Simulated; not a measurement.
Reactions of CH₅AlOS, SMILES `[CH3][Al]([OH])[SH]`.

Gas-phase electronic energies from the program, PBE0-D4/def2-TZVP geometries. CCSD(T)/CBS adds triple-zeta CCSD(T) − MP2 to the extrapolated MP2 energy (def2 sets, frozen cores). This one scheme is used for every species, atoms too. No spin–orbit coupling; open shells (•) take unrestricted orbitals. Spin–orbit coupling would lower the free atoms: a little for Al, C, O, S. For Br outer-core shells are correlated without core-valence functions, so the limit isn't a true one: a few kJ/mol of doubt a bond, and 10 to 20 or more in all where bonds break to atoms. Scalar relativity is left out up to krypton. One conformer a species, not always the lowest.

Problem. Order these by ΔE at CCSD(T)/CBS, lowest first. (Estimate.)
A. `[CH3][Al]([OH])[SH]` → Al• + C• + 5 H• + O• + S•
B. `[CH3][Al]([OH])[SH]` + HCl → `[CH3][Al]([SH])[Cl]` + H₂O
C. `[CH3][Al]([OH])[SH]` + `CB(S)Br` → `CSB(C)Br` + `[OH][AlH][SH]`
D. `[CH3][Al]([OH])[SH]` + `O=C/C=C\O` → `[CH3][Al-]1([OH])[O]C=CC=[O+]1` + H₂S
E. `[CH3][Al]([OH])[SH]` + HBr → `[CH3][Al]([OH])[Br]` + H₂S
F. `[CH3][Al]([OH])[SH]` + `C[SiH3]` → `C[SiH2][Al]([CH3])[OH]` + H₂S
G. `[CH3][Al]([OH])[SH]` + NH₃ → `[NH2][Al]([OH])[SH]` + CH₄
H. `[CH3][Al]([OH])[SH]` + H₂S → `[OH][Al]([SH])[SH]` + CH₄

Solution. D (-136.2 kJ/mol), H (-110.7 kJ/mol), G (-86.0 kJ/mol), E (-55.1 kJ/mol), B (-32.2 kJ/mol), C (+49.3 kJ/mol), F (+121.8 kJ/mol), A (+3230.3 kJ/mol).

Largest T1 diagnostic: 0.018, for `O=C/C=C\O`.

Wall times of runs on species here (2 to 15 atoms): PBE0-D4/def2-TZVP relaxation (18 runs), 0.6 s to 2.1 min each on 2 to 4 threads, plus one NVIDIA H100 GPU for 2 of the runs; PBE0-D4/def2-TZVP vibrational analysis (17 runs), 0.8 s to 4.7 min each on 2 to 4 threads, plus one NVIDIA H100 GPU for 2 of the runs. They ran on various AMD EPYC, Arm Neoverse and Intel Xeon processors (where recorded). Some hosts and some GPUs were shared, so the times are rough. The program was a development build.
